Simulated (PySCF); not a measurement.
SMILES OCc1cccs1 (C5H6OS) (GFN2-xTB optimised geometry):

```
13

O     -1.675    -2.304    -1.374
C     -1.449    -1.853    -0.055
C     -0.538    -0.668     0.000
C      0.825    -0.668     0.000
C      1.379     0.632     0.000
C      0.429     1.600    -0.006
S     -1.161     0.947    -0.014
H     -0.826    -2.484    -1.792
H     -2.436    -1.595     0.335
H     -1.026    -2.663     0.558
H      1.417    -1.566     0.012
H      2.436     0.830     0.006
H      0.561     2.663    -0.005
```

Calculation: PBE0/def2-TZVP (PySCF).

Question: What are the frontier orbital energies and the dipole moment?

Answer: HOMO-2 -8.10 eV, HOMO-1 -7.35 eV, HOMO -6.87 eV, LUMO -0.59 eV, LUMO+1 0.64 eV; dipole moment 1.97 D.

On the same geometry PySCF with PBE/def2-TZVP gives HOMO-2 -6.44 eV, HOMO-1 -6.27 eV, HOMO -5.81 eV, LUMO -1.46 eV, LUMO+1 -0.40 eV; dipole moment 1.85 D.

Meta-Löwdin charges at PBE0/def2-TZVP: O1 -0.54, C2 0.00, C3 -0.14, C4 -0.17, C5 -0.15, C6 -0.27, S7 0.29, H8 0.34, H9 0.13, H10 0.11, H11 0.13, H12 0.13, H13 0.15.
